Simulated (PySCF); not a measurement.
Gas-phase reaction: 5 CH3SiF3 → (CH3)3SiF + 3 F2 + 4 SiHF + CH2FCF3

Method: PySCF energies plus ideal-gas RRHO corrections (1 bar). † marks an energy on the PBE0/def2-TZVP geometry and frequencies; other levels use their own. MP2 freezes the core. 6-31G* has spherical d functions here. All species are closed-shell singlets. B3LYP is the form with VWN-RPA correlation. SiHF: computed as isolated molecules; such fragments, hydroxides, amides, oligomers or adducts are transient or little studied in the gas. MP2 isn't extrapolated to the basis-set limit; its ΔH°(298 K) is 4144.1 kJ in def2-SVP and 4439.2 kJ in def2-TZVPP. The harmonic model lacks anharmonicity and excited electronic states, which grow with temperature; levels with a mode under 35 cm⁻¹ are left out. Internal rotation in CH3SiF3, (CH3)3SiF, CH2FCF3 is treated as a harmonic vibration of one conformer, which makes the entropy rough.

ΔH° and ΔS° at 298 K: B3LYP/6-31G* 4002 kJ, 655 J/K; BLYP/def2-TZVP† 3950 kJ, 655 J/K; M06-2X/def2-TZVP† 4334 kJ, 655 J/K; MP2/def2-SVP† 4144 kJ, 655 J/K; PBE/def2-SVP 3799 kJ, 639 J/K; PBE/def2-TZVP† 4000 kJ, 655 J/K.

With the heat capacities included, give log10 K (1 bar) at 600, 800, 1200, 1400, 2500 K from B3LYP/6-31G*, BLYP/def2-TZVP†, M06-2X/def2-TZVP†, MP2/def2-SVP†, PBE/def2-SVP, PBE/def2-TZVP†.


| T (K) | B3LYP/6-31G* | BLYP/def2-TZVP† | M06-2X/def2-TZVP† | MP2/def2-SVP† | PBE/def2-SVP | PBE/def2-TZVP† |
|---|---|---|---|---|---|---|
| 600 | -314.3 | -309.8 | -343.3 | -326.7 | -297.6 | -314.2 |
| 800 | -227.4 | -224.1 | -249.2 | -236.7 | -215.1 | -227.4 |
| 1200 | -140.7 | -138.5 | -155.2 | -147.0 | -132.9 | -140.7 |
| 1400 | -116.0 | -114.1 | -128.5 | -121.4 | -109.4 | -116.0 |
| 2500 | -51.1 | -50.2 | -58.2 | -54.3 | -48.0 | -51.3 |
